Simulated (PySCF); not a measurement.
A species of formula C5H3O3 (doublet) has this rotational fingerprint, computed with PBE0-D3(BJ)/def2-SVP geometry optimisation, gas phase in PySCF 2.14.0:

| Property | Result |
| --- | --- |
| Rotational constants | A = 5677, B = 1542, C = 1213 MHz |
| Dipole components | \|μa\| = 0.86 D, \|μb\| = 0.88 D, \|μc\| = 0.00 D |
| Inertial defect | 0.00 u·Å² |
| κ | -0.85 |

Problem. Which structure is it? (One computed conformer of each.)
A. `[O:1]=[C:2]([OH:3])[c:4]1[c:5][cH:6][o:7][cH:8]1` (doublet state) with O1–C2–O3–H 0°, O1–C2–C4–C5 180°
B. `[O]C(=O)C1=CC=CO1` [radical]
C. `[O:1]=[C:2]([OH:3])[c:4]1[cH:5][c:6][cH:7][o:8]1` (doublet state) with O1–C2–O3–H 0°, O1–C2–C4–C5 180°

Solution. A. It is O=C(O)c1[c]coc1, an asymmetric top, point group Cs. The candidates at the same level (rigid rotor, commonest isotopes):

```tsv
SMILES	A (MHz)	B (MHz)	C (MHz)	μa (D)	μb (D)	μc (D)	Δ (u·Å²)	point group	rotor
O=C(O)c1c[c]co1	5357	1706	1294	0.54	1.68	0.00	0.00	Cs	asymmetric top
[O]C(=O)c1ccco1	5677	1628	1265	4.57	0.67	0.00	0.00	Cs	asymmetric top
O=C(O)c1[c]coc1	5677	1542	1213	0.86	0.88	0.00	0.00	Cs	asymmetric top
```

`O=C(O)c1c[c]co1` has B 11 % too high; `[O]C(=O)c1ccco1` has B 6 % too high. In the right answer the mirror of this Cs structure is the ab plane, so μc vanishes by symmetry (the 0.01 D computed is a residue). No structure here is proved a minimum.

Timing: 3 timed runs behind this (PBE0-D3(BJ)/def2-SVP geometry optimisation; inputs of 11 atoms) took 55 s to 10 min of wall time each, on one thread (processor not recorded).
